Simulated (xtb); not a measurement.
Species: C4H6O, SMILES `C=CC(C)=O` (charge 0, multiplicity 1).

Q: Give a relaxed geometry from GFN2-xTB in xtb.

A: One answer among several that fit: the end point of this relaxation (other conformers can exist; outside a Z-matrix the atoms follow the SMILES, hydrogens last).
Bonds (Å): C1–C2 1.327, C1–H6 1.079, C1–H7 1.077, C2–C3 1.482, C2–H8 1.081, C3–C4 1.508, C3–O5 1.209, C4–H9 1.087, C4–H10 1.089, C4–H11 1.089. Angles (°): C2–C1–H6 119.9, C2–C1–H7 122.8, H6–C1–H7 117.4, C1–C2–C3 121.4, C1–C2–H8 121.8, C3–C2–H8 116.8, C2–C3–C4 114.2, C2–C3–O5 122.8, C4–C3–O5 122.9, C3–C4–H9 110.4, C3–C4–H10 109.5, C3–C4–H11 109.6, H9–C4–H10 109.6, H9–C4–H11 109.7, H10–C4–H11 108.1.
